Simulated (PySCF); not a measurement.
**NQR parameters of `C[CH2][In]([Br])[CH2]C`, C4H10BrIn**

Geometry (Å), atoms numbered from 1 in this order:
```xyz
16

In    0.052    0.073   -0.001
C     2.111   -0.538    0.277
C     2.251   -1.996    0.692
H     2.582    0.148    1.000
H     2.601   -0.350   -0.694
H     3.310   -2.301    0.730
H     1.821   -2.183    1.689
H     1.732   -2.671   -0.004
C    -1.317    1.752   -0.075
C    -2.639    1.422   -0.752
H    -0.798    2.592   -0.564
H    -1.469    2.051    0.976
H    -3.340    2.272   -0.695
H    -2.508    1.179   -1.818
H    -3.130    0.552   -0.292
Br   -1.293   -2.034   -0.405
```

Calculated values (PySCF 2.14.0): field gradients with picture change, PBE0/pcSseg-1 (x2c-TZVPall-2c with s functions decontracted on Br, x2c-TZVPall-2c with s functions decontracted on In), 2c X2C, spin–orbit coupling included (SNSO), gas phase, Gaussian nuclear model, structure from PBE0-D3(BJ)/def2-SVP.

Quadrupole moments (barn): 115In 0.77, 79Br 0.313.

(1) Give Vzz, the asymmetry η and eQq/h.

(2) Where would the pure NQR of 79Br at Br16 lie?

(3) What do the heavy atoms' gradients become without picture change?

Results:

(1) 
```
nucleus  atoms  Vzz (au)     η  eQq/h (MHz)
  115In    In1     5.537  0.97       1001.7
   79Br   Br16     2.990  0.45        219.9
```

(2) I = 3/2: ν = ½|eQq/h|(1 + η²/3)^½ = 114 MHz, an estimate for the free molecule; solids mostly lie some per cent lower.

(3) 
```csv
atoms,with picture change,without
In1,5.537,6.056
Br16,2.990,3.088
```

Vzz in au. Without picture change the untransformed operator acts on decoupled orbitals, whose amplitude near the nucleus is too large.

The PySCF run behind this (16 atoms in its input) took 6.7 min of wall time on one thread of Arm Neoverse V2, with a peak memory of 1.9 GiB. The host was shared, so the time is rough.
